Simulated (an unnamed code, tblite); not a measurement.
Spin states of trans-Pt(CN)2(AsH3)2 (C2H6As2N2Pt), formally d⁸, each relaxed with r2SCAN-D4/def2-SVP in the unnamed code. Electronic energies in the gas phase.

In the def2 sets Pt takes a core potential; there is no spin–orbit coupling. The xTB rows come from tblite. Correlated methods freeze 22 core orbitals; core or outer-core shells of Pt, As are correlated, in sets that lack core-valence functions. The name describes the singlet; other states may take another shape.

Singlet geometry (C2 within 0.1 Å):

Cartesian coordinates in Å:
```
Pt 0.009 0.000 -0.001
C 2.006 0.039 -0.181
N 3.172 0.062 -0.285
As 0.120 1.671 1.707
H -0.915 1.619 2.795
H -0.044 3.093 1.242
H 1.393 1.784 2.498
C -1.988 -0.038 0.179
N -3.154 -0.061 0.284
As -0.120 -1.671 -1.707
H -1.339 -1.672 -2.586
H -0.130 -3.097 -1.225
H 0.989 -1.729 -2.720
```

Triplet geometry:

| atom | x (Å) | y (Å) | z (Å) |
| --- | --- | --- | --- |
| Pt1 | -0.1227 | 0.0001 | -0.1196 |
| C2 | 0.5923 | 1.6507 | 0.7863 |
| N3 | 0.9722 | 2.6449 | 1.2805 |
| As4 | 1.3929 | 0.1686 | -2.0698 |
| H5 | 1.4487 | -0.8985 | -3.1392 |
| H6 | 2.8427 | 0.1599 | -1.6645 |
| H7 | 1.4096 | 1.3944 | -2.9537 |
| C8 | 0.7164 | -1.6846 | 0.5981 |
| N9 | 1.1720 | -2.6963 | 0.9798 |
| As10 | -2.1921 | -0.1509 | 1.2251 |
| H11 | -2.2363 | -1.3236 | 2.1701 |
| H12 | -3.6102 | -0.2338 | 0.6924 |
| H13 | -2.3857 | 0.9691 | 2.2146 |

Only these spin states were relaxed.

Second-order perturbation terms are unreliable where d shells bring near-degenerate states, and here MP2/def2-TZVP lies more than 0.4 eV from the median of the functionals without such a term.

```csv
level,triplet − singlet (kcal/mol),lowest of these,remarks
HF/def2-TZVP,55.1,singlet,test for broken spin undecided (singlet)
PBE-D4/def2-TZVP,57.4,singlet,–
r2SCAN-D4/def2-TZVP,57.9,singlet,–
PBE0-D4/def2-TZVP,61.7,singlet,–
r2SCAN0-D4/def2-TZVP,60.8,singlet,–
```

(1) Estimate the rows for GFN1-xTB, GFN2-xTB, PBE-QIDH/def2-TZVP, MP2/def2-TZVP.

(2) How do the metal–ligand distances follow the spin state?

## Answers

(1) 
```tsv
level	triplet − singlet (kcal/mol)	lowest of these	remarks
GFN1-xTB	56.7	singlet	–
GFN2-xTB	43.1	singlet	–
PBE-QIDH/def2-TZVP	67.6	singlet	test for broken spin undecided (singlet)
MP2/def2-TZVP	77.2	singlet	test for broken spin undecided (singlet)
```

The xTB methods have no spin-polarisation term.

(2) 
```json
{"state": "singlet", "donor atoms": "4", "mean metal–ligand distance (Å)": "2.198", "range (Å)": "2.00–2.39", "Mulliken spin on the metal (PBE0)": "0"}
{"state": "triplet", "donor atoms": "4", "mean metal–ligand distance (Å)": "2.244", "range (Å)": "2.01–2.48", "Mulliken spin on the metal (PBE0)": "1.04"}
```

⟨S²⟩ at PBE0-D4/def2-TZVP: singlet 0.00 (pure 0.00), triplet 2.01 (pure 2.00).

Cost: timed runs behind this (inputs of 13 atoms), on Arm Neoverse V1. For example: PBE-D4/def2-TZVP single point in the unnamed code (2 runs), 5.5 to 11 s each on 4 threads; r2SCAN-D4/def2-TZVP single point in the unnamed code (2 runs), 11 to 25 s each on 4 threads; MP2/def2-TZVP single point in the unnamed code (2 runs), 12 to 33 s each on 4 threads; r2SCAN0-D4/def2-TZVP single point in the unnamed code (2 runs), 16 to 43 s each on 4 threads; r2SCAN-D4/def2-SVP relaxation in the unnamed code (2 runs), 20 s to 3.4 min each on 4 threads. The hosts were shared, and the unnamed code was a development build.
